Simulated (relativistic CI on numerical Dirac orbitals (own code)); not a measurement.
## Calculated levels, Hs⁵⁹⁺

Calculated at this level of theory: Dirac-Coulomb-Breit CI, KLI orbitals optimised for each configuration, model QED, unscaled Slater integrals (own radial code, finite nucleus).

CI space (outside the closed core [Ar] 3d10): 4s2 4p6 4d10 4f3, 4s2 4p6 4d9 4f4, 4s2 4p5 4d10 4f4, 4s2 4p6 4d10 4f2 5s, 4s2 4p6 4d10 4f2 5p, 4s2 4p6 4d10 4f 5s2, 4s 4p6 4d10 4f4, 4s2 4p6 4d9 4f3 5s, 4s2 4p6 4d10 4f 5s 5p, 4s2 4p6 4d10 4f2 5d, 4s2 4p6 4d9 4f2 5s2, 4s2 4p6 4d10 4f2 6s, 4s 4p6 4d10 4f2 5s2. Levels of other configurations are missing.

The lowest level is 4s2 4p6 4d10 4f3 4I°_9/2, with 56 % of that term; Hund's rules for 4s2 4p6 4d10 4f3 give 4I° with J = 9/2, in agreement.

```csv
No.,Configuration,Term,J,E (10³ cm⁻¹),%,Next component (%),Landé g
1,4s2 4p6 4d10 4f3,4I°,9/2,0.0,56,35 2H°,0.818
2,4s2 4p6 4d10 4f3,2D°,3/2,81.6,45,31 4F°,0.809
3,4s2 4p6 4d10 4f3,2F°,5/2,134.8,39,39 4G°,0.810
4,4s2 4p6 4d10 4f3,4I°,11/2,275.0,85,14 2H°,0.975
5,4s2 4p6 4d10 4f3,2G°,9/2,315.4,35,32 4I°,0.986
6,4s2 4p6 4d10 4f3,2K°,13/2,345.0,59,27 4I°,0.990
7,4s2 4p6 4d10 4f3,4F°,5/2,348.0,63,22 2D°,0.997
8,4s2 4p6 4d10 4f3,2G°,7/2,351.1,54,22 4G°,0.980
9,4s2 4p6 4d10 4f3,4S°,3/2,351.4,34,33 4F°,1.239
10,4s2 4p6 4d10 4f3,2L°,15/2,381.2,51,39 2K°,1.005
11,4s2 4p6 4d10 4f3,4G°,7/2,390.3,57,20 2F°,1.061
12,4s2 4p6 4d10 4f3,4D°,5/2,412.2,38,31 2D°,1.075
13,4s2 4p6 4d10 4f3,4D°,1/2,412.6,65,34 2P°,0.217
14,4s2 4p6 4d10 4f3,4D°,3/2,413.4,42,37 2D°,1.033
15,4s2 4p6 4d10 4f3,2I°,11/2,414.3,45,42 2H°,1.027
16,4s2 4p6 4d10 4f3,2H°,9/2,447.1,39,31 2G°,1.050
17,4s2 4p6 4d10 4f3,2F°,7/2,572.4,39,37 4D°,1.191
18,4s2 4p6 4d10 4f3,4I°,13/2,580.7,72,25 2K°,1.053
19,4s2 4p6 4d10 4f3,2H°,9/2,623.7,41,35 4F°,1.066
20,4s2 4p6 4d10 4f3,4I°,15/2,633.6,47,39 2L°,1.071
21,4s2 4p6 4d10 4f3,2H°,11/2,635.4,65,19 4G°,1.094
22,4s2 4p6 4d10 4f3,4F°,7/2,638.8,50,40 2G°,1.070
23,4s2 4p6 4d10 4f3,4S°,3/2,650.8,41,29 2D°,1.291
24,4s2 4p6 4d10 4f3,2D°,5/2,674.9,66,23 4F°,1.164
25,4s2 4p6 4d10 4f3,4G°,9/2,676.4,51,29 2H°,1.106
26,4s2 4p6 4d10 4f3,2I°,11/2,696.0,39,33 4G°,1.075
27,4s2 4p6 4d10 4f3,2P°,1/2,696.2,65,34 4D°,0.425
28,4s2 4p6 4d10 4f3,2I°,13/2,700.3,84,15 2K°,1.045
29,4s2 4p6 4d10 4f3,2L°,17/2,709.0,100,,1.049
30,4s2 4p6 4d10 4f3,2D°,3/2,720.1,45,41 4D°,0.995
31,4s2 4p6 4d10 4f3,2F°,5/2,734.1,47,29 4D°,0.966
32,4s2 4p6 4d10 4f3,4D°,7/2,752.9,40,31 2F°,1.193
33,4s2 4p6 4d10 4f3,2G°,9/2,781.3,71,23 2H°,1.058
34,4s2 4p6 4d10 4f3,2F°,7/2,810.9,46,44 2G°,1.038
35,4s2 4p6 4d10 4f3,2F°,5/2,905.6,62,28 2D°,0.968
36,4s2 4p6 4d10 4f3,2K°,15/2,906.2,47,43 4I°,1.103
37,4s2 4p6 4d10 4f3,2G°,9/2,944.4,49,27 4F°,1.120
38,4s2 4p6 4d10 4f3,2H°,11/2,973.0,50,35 4G°,1.121
39,4s2 4p6 4d10 4f3,2D°,3/2,978.3,43,39 2P°,1.108
40,4s2 4p6 4d10 4f3,2F°,5/2,1071.1,50,36 2D°,1.034
41,4s2 4p6 4d10 4f3,2F°,7/2,1112.0,62,20 2G°,1.112
42,4s2 4p6 4d9 4f4,4H,9/2,3075.8,21,15 2H,0.953
43,4s2 4p6 4d9 4f4,4H,7/2,3099.0,21,19 4G,0.850
44,4s2 4p6 4d9 4f4,4I,11/2,3120.4,20,18 2I,0.947
45,4s2 4p6 4d9 4f4,4G,5/2,3128.1,23,19 6H,0.774
46,4s2 4p6 4d9 4f4,4F,3/2,3140.5,31,30 6G,0.605
47,4s2 4p6 4d9 4f4,4P,1/2,3149.7,36,20 4D,1.678
48,4s2 4p6 4d9 4f4,2K,13/2,3164.8,22,19 4L,0.952
49,4s2 4p6 4d9 4f4,4F,3/2,3165.7,20,17 4D,0.941
50,4s2 4p6 4d9 4f4,4F,5/2,3175.2,17,16 4D,1.107
51,4s2 4p6 4d9 4f4,2G,9/2,3197.8,18,18 4H,1.026
52,4s2 4p6 4d9 4f4,2F,7/2,3234.1,17,16 4G,1.070
53,4s2 4p6 4d9 4f4,6I,11/2,3325.4,26,23 4H,1.083
54,4s2 4p6 4d9 4f4,4D,5/2,3353.2,18,16 2D,1.206
55,4s2 4p6 4d9 4f4,4F,9/2,3354.2,19,15 6H,1.136
56,4s2 4p6 4d9 4f4,6K,13/2,3356.1,25,21 4I,1.063
57,4s2 4p6 4d9 4f4,4I,9/2,3366.0,30,18 6H,0.952
58,4s2 4p6 4d9 4f4,6P,3/2,3373.6,29,23 6D,1.802
59,4s2 4p6 4d9 4f4,4F,7/2,3376.1,20,19 6F,1.198
60,4s2 4p6 4d9 4f4,6F,5/2,3378.3,24,17 6D,1.294
61,4s2 4p6 4d9 4f4,4K,15/2,3384.0,23,19 6L,1.053
62,4s2 4p6 4d9 4f4,4H,7/2,3388.8,25,19 6G,0.898
63,4s2 4p6 4d9 4f4,4G,5/2,3392.5,26,24 6H,0.780
64,4s2 4p6 4d9 4f4,4K,11/2,3399.1,36,13 2I,0.950
65,4s2 4p6 4d9 4f4,2I,13/2,3399.4,20,17 2K,1.032
66,4s2 4p6 4d9 4f4,4H,7/2,3405.7,31,20 2G,0.924
67,4s2 4p6 4d9 4f4,4L,17/2,3407.1,25,20 4M,1.052
68,4s2 4p6 4d9 4f4,4M,19/2,3409.1,24,20 2M,1.041
69,4s2 4p6 4d9 4f4,2N,21/2,3411.6,31,21 2O,1.034
70,4s2 4p6 4d9 4f4,6G,5/2,3419.9,37,15 2F,1.011
```

Energies count from the lowest computed level; ° marks odd parity.

The mean weight of the leading LS term, summed over parents, in these 70 levels is 41 %, and that of the leading jj configuration (from the same eigenvectors) 96 %, so jj coupling describes them better and the LS labels are nominal.

At this charge energies of transitions that change n are usually good to better than 1 %, and those within a shell (Δn = 0) to a few per cent.

LS names give the leading component of a level, which can be under half, so a name can repeat, a term be missing and a line seem to break the LS rules.

The run behind this took 2.1 s of wall time on one thread (processor not recorded).
